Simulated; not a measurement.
Results of a calculation; reference values are marked as such.
Task: Coulomb parameter of the 6d shell of the hassium ion Hs+ in the model configuration [Rn] 5f14 6d5.5 7s1.5, as a second difference U = [E(n + 0.5) + E(n - 0.5) - 2 E(n)] / (0.5)^2 with all orbitals relaxed. "Bare": the charge of the atom changes with n. "Screened": the 7s shell takes up the change at fixed total charge, which measures U(6d,6d) + U(7s,7s) - 2 U(6d,7s). Code: a radial shooting solver on a logarithmic mesh with Libxc functionals. Model: scalar-relativistic Kohn-Sham, PBEsol, spin-unpolarised, spherical densities, finite nucleus; Fermi nuclear charge, rms radius 5.97 fm (estimated from 0.836 A^(1/3) + 0.57 fm). Estimate both.

Result: U(bare) = 9.528 eV, U(screened by 7s) = 0.411 eV, against the Slater integral F0(6d,6d) = 12.497 eV with frozen orbitals.

Cost: 5 timed runs behind this needed 0.2 to 0.22 s of wall time each (median 0.21 s), on one thread (processor not recorded).
